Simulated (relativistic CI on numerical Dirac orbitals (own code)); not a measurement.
## Electric-dipole transitions in Ra²⁰⁺

Computed by Dirac-Coulomb-Breit CI, orbitals from a KLI potential per configuration, QED by a radiative potential, unscaled Slater integrals (own radial code, finite nucleus).

Configuration list (outside the closed core [Kr] 4d10 4f14): 5s2 5p6, 5s2 5p5 5d, 5s 5p6 5d, 5s2 5p5 5f, 5s 5p6 5f, 5s2 5p5 5g, 5s2 5p5 6s, 5s 5p6 5g, 5s2 5p5 6p, 5p6 5d2, 5p5 5d3, 5p5 5d2 5f, 5p5 5d2 5g, 5p5 5d2 6s. Double excitations out of closed p, d and f shells are left out; levels of such configurations are missing from the list, as are those of other unlisted configurations, and high levels can miss mixing partners. These lack a partner that the ground configuration has and come out too high: 5s2 5p5 6p.

| λ vac (nm) | Lower | Upper | A (s⁻¹) | gf | Branching (%) |
| --- | --- | --- | --- | --- | --- |
| 8.5274 | 5s2 5p6 1S_0 [1] | 5s2 5p5 5d 1P°_1 [13] | 1.52e+12 | 4.99e+00 | 100.0 |
| 10.085 | 5s2 5p5 5d 3P°_1 [3] | 5s2 5p5 5f 3D_1 [24] | 5.27e+11 | 2.41e+00 | 44.1 |
| 10.496 | 5s2 5p5 5d 3F°_2 [10] | 5s2 5p5 5f 3G_3 [36] | 4.95e+11 | 5.73e+00 | 94.2 |
| 10.509 | 5s2 5p5 5d 3D°_2 [5] | 5s2 5p5 5f 1F_3 [21] | 3.28e+11 | 3.80e+00 | 61.6 |
| 10.600 | 5s2 5p5 5d 3F°_3 [4] | 5s2 5p5 5f 3G_4 [19] | 4.77e+11 | 7.23e+00 | 92.9 |
| 10.623 | 5s2 5p5 5d 1D°_2 [7] | 5s 5p6 5d 3D_3 [26] | 3.70e+11 | 4.38e+00 | 41.6 |
| 11.047 | 5s2 5p5 5d 3P°_2 [11] | 5s2 5p5 5f 3D_3 [38] | 5.20e+11 | 6.66e+00 | 89.0 |
| 11.129 | 5s2 5p5 5d 3F°_4 [6] | 5s2 5p5 5f 3G_5 [20] | 4.60e+11 | 9.39e+00 | 100.0 |
| 11.186 | 5s2 5p5 5d 3F°_3 [12] | 5s2 5p5 5f 3G_4 [37] | 4.60e+11 | 7.76e+00 | 99.7 |
| 11.235 | 5s2 5p5 5d 3D°_3 [8] | 5s2 5p5 5f 3F_4 [23] | 4.19e+11 | 7.14e+00 | 88.6 |
| 11.528 | 5s 5p6 5d 1D_2 [27] | 5s 5p6 5f 1F°_3 [55] | 6.31e+11 | 8.79e+00 | 57.0 |
| 11.560 | 5s2 5p6 1S_0 [1] | 5s2 5p5 5d 3D°_1 [9] | 4.45e+11 | 2.68e+00 | 100.0 |
| 11.637 | 5s 5p6 5d 3D_3 [26] | 5s 5p6 5f 3F°_4 [53] | 4.41e+11 | 8.06e+00 | 43.8 |
| 11.682 | 5s2 5p5 5d 3D°_1 [9] | 5s 5p6 5d 1D_2 [27] | 3.49e+11 | 3.57e+00 | 37.4 |
| 13.640 | 5s2 5p5 5f 3G_4 [19] | 5s2 5p5 5g 3H°_5 [48] | 3.19e+11 | 9.80e+00 | 95.5 |
| 13.649 | 5s2 5p5 5f 1F_3 [21] | 5s2 5p5 5g 1G°_4 [49] | 3.01e+11 | 7.57e+00 | 87.2 |
| 13.778 | 5s2 5p5 5f 3D_3 [38] | 5s2 5p5 5g 3F°_4 [58] | 3.82e+11 | 9.78e+00 | 88.1 |
| 13.801 | 5s2 5p5 5f 3G_5 [20] | 5s2 5p5 5g 3H°_6 [46] | 3.24e+11 | 1.20e+01 | 99.9 |
| 13.836 | 5s2 5p5 5f 3G_4 [37] | 5s2 5p5 5g 3H°_5 [57] | 3.25e+11 | 1.03e+01 | 99.7 |
| 13.912 | 5s2 5p5 5f 3F_4 [23] | 5s2 5p5 5g 3G°_5 [50] | 3.05e+11 | 9.72e+00 | 92.0 |

Terms are leading LS components. Brackets give the number of a level in order of energy, since labels repeat. The list gives strong lines, with weight on those to low levels, without lines whose two gauges differ by over a factor of 2.5, among the lowest 182 of 1262 levels, so that lines to higher ones, which can be the strongest, are missing. Levels whose partners in the same complex of configurations lie outside the list can be far off, and so can their lines. Rates are taken at the computed energies, electric ones in the length gauge.

At this charge energies of transitions that change n are usually good to better than 1 %, and those within a shell (Δn = 0) to a few per cent.

(1) From the table, what is the radiative lifetime of 5s2 5p5 5d 1P°_1?

Results:

(1) The listed rates from this level add up to about 1.52e+12 s⁻¹, 100 % of its decay; with all channels τ = 6.56e-13 s.

LS names give the leading component of a level, which can be under half, so a name can repeat, a term be missing and a line seem to break the LS rules.

Run time: the run behind this took 1.2 s on one thread of Intel Xeon 6975P-C (Granite Rapids). The host was shared with other jobs, which can slow a run.
